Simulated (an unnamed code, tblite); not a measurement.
Cost and result up the ladder for NbCpO(NMe2)2 (C9H17N2NbO) (30 atoms). Total charge 0; singlet. Geometry: r2SCAN-D4/def2-SVP.

```xyz
30

Nb    0.347    0.383    0.519
C    -2.065    1.010   -0.219
C    -1.236    2.143   -0.430
C    -0.770    2.593    0.837
C    -1.298    1.726    1.830
C    -2.090    0.741    1.176
H    -2.579    0.437   -0.992
H    -0.998    2.594   -1.394
H    -0.100    3.435    1.015
H    -1.104    1.787    2.901
H    -2.624   -0.076    1.663
O     1.636    0.805    1.574
N     1.217    0.394   -1.289
C     2.582    0.807   -1.541
C     0.520    0.049   -2.506
H     3.153    0.004   -2.051
H     3.094    1.048   -0.599
H     2.622    1.701   -2.200
H    -0.515   -0.277   -2.303
H     0.467    0.906   -3.212
H     1.026   -0.783   -3.038
N     0.031   -1.551    0.942
C    -0.942   -2.362    0.248
C     0.685   -2.278    2.011
H    -0.471   -3.261   -0.201
H    -1.425   -1.804   -0.572
H    -1.747   -2.719    0.928
H     1.432   -1.645    2.508
H    -0.045   -2.624    2.774
H     1.198   -3.182    1.621
```

The unnamed code on 4 threads of Arm Neoverse V2 on a shared host; xTB runs through tblite on one thread. Times are rough, summed over both states, and most runs start from the orbitals of an earlier one. PBE0-D4/def2-SVP serves as the yardstick here, not as an exact answer. The other state is a doublet.

In the def2 sets Nb takes a core potential; there is no spin–orbit coupling. The xTB rows come from tblite.

Raw xTB energies of ions are shifted by several eV.

| level | functions | vertical IE (eV) | difference from PBE0-D4/def2-SVP (eV) |
| --- | --- | --- | --- |
| PBE0-D4/def2-SVP | 284 | 7.04 | 0.00 |
| GFN1-xTB | 91 | 12.12 | 5.08 |
| PBE-D4/def2-SVP | 284 | 6.81 | -0.22 |
| GFN2-xTB | 74 | 11.77 | 4.74 |

(1) Estimate how long each takes.

## Answers

(1) PBE-D4/def2-SVP 23 s; PBE0-D4/def2-SVP 63 s. On shared hardware such times vary by a factor of up to 3.

Wall time of the runs with 30 atoms in the input: PBE-D4/def2-SVP single point in the unnamed code (2 runs), 7.5 to 15 s each on 4 threads; PBE0-D4/def2-SVP single point in the unnamed code (2 runs), 14 to 49 s each on 4 threads. They ran on Arm Neoverse V2. The times give a sense of scale, and aren't a controlled comparison. The machines were shared, and the unnamed code was a development build.
